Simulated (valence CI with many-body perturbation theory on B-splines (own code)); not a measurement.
**Which ion has this spectrum?**

A relativistic CI+MBPT calculation for an atom or ion with 14 electrons gives these levels (eV):

```csv
J,Parity,E,g
0,even,0.0,
1,even,821.5,1.48
2,even,832.5,1.15
2,odd,1047.8,1.49
1,odd,1078.8,1.04
2,odd,1095.6,0.75
1,odd,1155.6,0.89
2,odd,1301.9,1.27
3,odd,1304.4,1.09
1,even,1327.7,0.46
2,even,1337.3,1.10
3,even,1528.2,1.33
2,even,1545.9,1.03
2,even,1663.5,1.31
```

The energies are calculated, and their last digits are not significant.

(1) Which is it?
A. Fr73+
B. Ra74+
C. At71+
D. Rn72+

Answers

(1) B. Ra74+, ground level (3s^2 3p1/2^2) J=0.

The run behind this took 3 min on one thread of Arm Neoverse V2. The host was shared, so the time is rough.
